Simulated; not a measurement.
Question: Species: the hassium ion Hs0.6+. Configuration: [Rn] 5f14 6d5.4 7s2 (fractional occupations, a model configuration). All-electron calculation, scalar-relativistic Kohn-Sham, SCAN, spin-unpolarised, spherical densities, finite nucleus; meta-GGA in the generalised Kohn-Sham scheme; Fermi nuclear charge, rms radius 5.97 fm (estimated from 0.836 A^(1/3) + 0.57 fm). Program: a radial shooting solver on a logarithmic mesh with Libxc functionals. Some entries of the table are withheld. Estimate them.

| orbital | occ. | eigenvalue (hartree) | <r^2> (bohr^2) | <1/r> (bohr^-1) |
|---|---|---|---|---|
| 1s | 2 | -6405.396 | 0.0001598 | 170.6 |
| 2s | 2 | -1282.596 | 0.002332 | 40.34 |
| 2p | 6 | -988.0622 | 0.002340 | 29.85 |
| 3s | 2 | -340.8548 | 0.01509 | 14.51 |
| 3p | 6 | -261.6249 | 0.01763 | (1) |
| 3d | 10 | -209.5383 | 0.01499 | 10.55 |
| 4s | 2 | -95.62961 | 0.06766 | 6.346 |
| 4p | 6 | -69.90684 | 0.08378 | 5.275 |
| 4d | 10 | -49.97501 | 0.09049 | 4.730 |
| 4f | 14 | -30.95064 | 0.08295 | 4.375 |
| 5s | 2 | -23.88020 | 0.2665 | 2.975 |
| 5p | 6 | -15.46542 | (2) | (3) |
| 5d | 10 | -8.33305 | 0.4572 | 2.108 |
| 6s | 2 | -4.02243 | 1.184 | 1.311 |
| 6p | 6 | -1.94141 | 1.901 | 0.9990 |
| 5f | 14 | -1.79835 | 0.7532 | 1.631 |
| 7s | 2 | -0.47199 | 7.854 | 0.4791 |
| 6d | 5.4 | -0.39190 | 4.639 | 0.6440 |

Answer: 
(1) 3p <1/r> (bohr^-1): 11.66
(2) 5p <r^2> (bohr^2): 0.3511
(3) 5p <1/r> (bohr^-1): 2.475

Timing: the calculation behind this needed 0.23 s of wall time on one thread of Arm Neoverse N1. The host was shared with other jobs.
